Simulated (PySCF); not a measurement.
hydrogen selenide (H2Se), SMILES [SeH2]. Atoms are numbered in the order given.

```xyz
3

Se     0.0000     0.0000     0.0566
H      0.0000    -1.0493    -0.9621
H      0.0000     1.0493    -0.9621
```
Charge 0, spin multiplicity 1.

Geometry optimised at ωB97X-D3(BJ)/def2-TZVPD.

Calculation: M06-2X/def2-TZVPD (PySCF).

Mulliken values depend strongly on the basis, most of all with diffuse functions as here. ESP charges are fitted to the potential on shells at 1.4 to 2.0 van der Waals radii. Atomic charges (e):

```json
[
 {"atom": "Se1", "Mulliken": "-0.29", "meta-Löwdin": "-0.13", "IAO": "-0.11", "ESP fit": "-0.23"},
 {"atom": "H2", "Mulliken": "0.15", "meta-Löwdin": "0.06", "IAO": "0.06", "ESP fit": "0.12"},
 {"atom": "H3", "Mulliken": "0.15", "meta-Löwdin": "0.06", "IAO": "0.06", "ESP fit": "0.12"}
]
```
